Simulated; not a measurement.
Np36+, configuration [Kr] 4d10 4f11. Calculated with a radial shooting solver on a logarithmic mesh with Libxc functionals: Dirac Kohn-Sham, PBE, spin-unpolarised, spherical densities, finite nucleus; open shells are shared between the two j in proportion to 2j + 1; Fermi nuclear charge, rms radius 5.7436 fm.

X-ray form factor f0, the Fourier transform of the density (f0(0) = 57):

sin(theta)/lambda (1/angstrom)  f0 (electrons)
0.05                                    56.926
0.1                                     56.707
0.15                                    56.343
0.2                                     55.840
0.25                                    55.202
0.3                                     54.438
0.4                                     52.561
0.5                                     50.290
0.6                                     47.713
0.8                                     42.024
1                                       36.221
1.25                                    29.653
1.5                                     24.391
2                                       17.849

Cost: the calculation behind this took 0.16 s on one thread (processor not recorded).
